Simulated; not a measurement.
Born–Oppenheimer molecular dynamics of BF3H2S (7 atoms, charge 0, multiplicity 1). It starts at the highest image of a converged band, a first-order saddle point between two minima.

These are results of an electronic-structure code, RKS r2SCAN/cc-pVDZ, not measurements.

- ensemble: NVE (velocity Verlet)
- time step: 0.5 fs
- steps asked: 200
- starting velocities drawn for: 300 K
- seed: 9973

Frames 1 fs apart, positions in Å, forces in eV/Å.

Velocities at 10.0 fs (Å/ps):

```
B -3.01 3.98 0.03
F -2.07 -4.56 -1.39
F 2.32 -0.59 -3.38
F 0.27 2.29 1.15
S 0.25 0.84 2.25
H 13.03 0.19 -1.00
H 1.60 -15.51 -2.74
```

```xyz
7
Properties=species:S:1:pos:R:3:forces:R:3 time_fs=10.0 energy_less_start_eV=0.099 T=148
B 0.093 -0.310 -0.067 -0.82 0.60 0.43
F -0.196 -0.051 1.517 0.16 0.65 -0.54
F 1.248 0.291 -0.450 -0.65 -0.33 0.26
F -1.085 -0.030 -0.705 0.92 -0.21 0.20
S 0.355 -2.235 0.406 -0.90 -1.17 -0.38
H -0.977 -2.679 0.265 1.12 0.52 -0.02
H -0.025 -1.275 1.554 0.17 -0.07 0.05
7
Properties=species:S:1:pos:R:3:forces:R:3 time_fs=11.0 energy_less_start_eV=0.080 T=177
B 0.090 -0.306 -0.067 -0.63 0.62 0.55
F -0.198 -0.055 1.516 0.17 0.75 -0.60
F 1.250 0.290 -0.453 -0.76 -0.36 0.30
F -1.085 -0.027 -0.703 0.82 -0.19 0.13
S 0.355 -2.235 0.408 -0.56 -1.12 -0.40
H -0.959 -2.677 0.264 0.79 0.41 -0.05
H -0.022 -1.291 1.552 0.17 -0.10 0.06
7
Properties=species:S:1:pos:R:3:forces:R:3 time_fs=12.0 energy_less_start_eV=0.062 T=205
B 0.086 -0.301 -0.066 -0.41 0.63 0.69
F -0.200 -0.059 1.514 0.18 0.84 -0.66
F 1.251 0.289 -0.457 -0.86 -0.39 0.33
F -1.084 -0.025 -0.702 0.69 -0.16 0.04
S 0.355 -2.234 0.410 0.00 -0.99 -0.39
H -0.933 -2.670 0.262 0.24 0.22 -0.10
H -0.018 -1.308 1.550 0.16 -0.14 0.08
7
Properties=species:S:1:pos:R:3:forces:R:3 time_fs=13.0 energy_less_start_eV=0.058 T=210
B 0.082 -0.296 -0.065 -0.17 0.63 0.84
F -0.202 -0.063 1.512 0.19 0.93 -0.72
F 1.253 0.288 -0.460 -0.95 -0.42 0.36
F -1.082 -0.023 -0.701 0.54 -0.13 -0.05
S 0.355 -2.234 0.412 0.70 -0.80 -0.35
H -0.906 -2.662 0.260 -0.47 -0.03 -0.18
H -0.013 -1.326 1.549 0.15 -0.17 0.09
7
Properties=species:S:1:pos:R:3:forces:R:3 time_fs=14.0 energy_less_start_eV=0.069 T=194
B 0.077 -0.290 -0.062 0.07 0.62 1.01
F -0.203 -0.066 1.509 0.20 1.02 -0.79
F 1.254 0.287 -0.462 -1.02 -0.43 0.39
F -1.081 -0.021 -0.700 0.38 -0.10 -0.15
S 0.355 -2.235 0.414 1.38 -0.63 -0.32
H -0.882 -2.653 0.256 -1.14 -0.27 -0.25
H -0.006 -1.346 1.548 0.14 -0.21 0.10
7
Properties=species:S:1:pos:R:3:forces:R:3 time_fs=15.0 energy_less_start_eV=0.074 T=187
B 0.073 -0.284 -0.059 0.28 0.61 1.18
F -0.205 -0.068 1.506 0.21 1.11 -0.86
F 1.254 0.286 -0.465 -1.07 -0.43 0.41
F -1.079 -0.019 -0.698 0.22 -0.07 -0.25
S 0.356 -2.235 0.416 1.76 -0.56 -0.32
H -0.870 -2.648 0.249 -1.51 -0.40 -0.29
H 0.002 -1.368 1.549 0.12 -0.26 0.12
7
Properties=species:S:1:pos:R:3:forces:R:3 time_fs=16.0 energy_less_start_eV=0.052 T=221
B 0.069 -0.277 -0.055 0.46 0.60 1.35
F -0.207 -0.070 1.503 0.22 1.20 -0.94
F 1.254 0.284 -0.467 -1.10 -0.42 0.43
F -1.077 -0.017 -0.697 0.06 -0.04 -0.34
S 0.357 -2.236 0.417 1.67 -0.65 -0.38
H -0.872 -2.646 0.239 -1.41 -0.38 -0.26
H 0.012 -1.392 1.551 0.09 -0.30 0.13
7
Properties=species:S:1:pos:R:3:forces:R:3 time_fs=17.0 energy_less_start_eV=0.008 T=289
B 0.065 -0.269 -0.050 0.60 0.58 1.51
F -0.208 -0.072 1.499 0.23 1.29 -1.01
F 1.253 0.282 -0.469 -1.10 -0.41 0.44
F -1.075 -0.015 -0.696 -0.08 -0.02 -0.42
S 0.358 -2.236 0.419 1.17 -0.89 -0.52
H -0.886 -2.647 0.228 -0.88 -0.21 -0.15
H 0.022 -1.420 1.554 0.06 -0.35 0.15
7
Properties=species:S:1:pos:R:3:forces:R:3 time_fs=18.0 energy_less_start_eV=-0.037 T=358
B 0.062 -0.261 -0.044 0.67 0.57 1.65
F -0.209 -0.072 1.494 0.25 1.38 -1.09
F 1.252 0.280 -0.471 -1.08 -0.38 0.45
F -1.073 -0.014 -0.696 -0.18 -0.01 -0.49
S 0.360 -2.237 0.420 0.48 -1.19 -0.70
H -0.910 -2.651 0.215 -0.16 0.01 -0.01
H 0.033 -1.450 1.559 0.03 -0.39 0.19
7
Properties=species:S:1:pos:R:3:forces:R:3 time_fs=19.0 energy_less_start_eV=-0.072 T=412
B 0.059 -0.253 -0.035 0.67 0.56 1.76
F -0.211 -0.073 1.490 0.26 1.46 -1.16
F 1.250 0.278 -0.473 -1.03 -0.34 0.46
F -1.072 -0.012 -0.695 -0.25 -0.01 -0.53
S 0.363 -2.239 0.421 -0.15 -1.47 -0.88
H -0.934 -2.654 0.201 0.49 0.21 0.13
H 0.044 -1.484 1.565 0.00 -0.42 0.23
7
Properties=species:S:1:pos:R:3:forces:R:3 time_fs=20.0 energy_less_start_eV=-0.105 T=463
B 0.057 -0.243 -0.026 0.61 0.56 1.82
F -0.212 -0.072 1.484 0.28 1.52 -1.22
F 1.247 0.275 -0.475 -0.96 -0.30 0.47
F -1.070 -0.010 -0.695 -0.28 -0.02 -0.54
S 0.365 -2.241 0.422 -0.60 -1.67 -1.04
H -0.955 -2.656 0.189 0.96 0.35 0.24
H 0.055 -1.523 1.574 -0.03 -0.44 0.27
7
Properties=species:S:1:pos:R:3:forces:R:3 time_fs=21.0 energy_less_start_eV=-0.152 T=537
B 0.056 -0.234 -0.015 0.49 0.55 1.82
F -0.213 -0.070 1.478 0.30 1.58 -1.25
F 1.244 0.273 -0.476 -0.87 -0.25 0.47
F -1.069 -0.008 -0.695 -0.26 -0.04 -0.52
S 0.366 -2.243 0.423 -0.82 -1.78 -1.15
H -0.966 -2.654 0.179 1.20 0.41 0.31
H 0.066 -1.565 1.585 -0.05 -0.46 0.32
```

Of the whole run (100 fs, mean temperature of the second half 1602 K): The conserved energy stayed within 0.13 meV per atom of its start (net change 0.0067 meV per atom), so the integration is sound. The kinetic energy rose, since the run started high on the potential surface and went downhill. It ends in pieces (BF3 + H2S), so much of that is their flight and rotation, not heat. A run of 0.1 ps of so small a system gives no equilibrium averages. The orbitals stay closed-shell, which can raise the energy where a bond breaks towards radicals; this wasn't checked here.

Run time: 10 min on 2 threads of Intel(R) Xeon(R) Platinum 8259CL CPU @ 2.50GHz (Skylake/Cascade Lake), with other jobs on the host, peak memory 0.18 GiB.
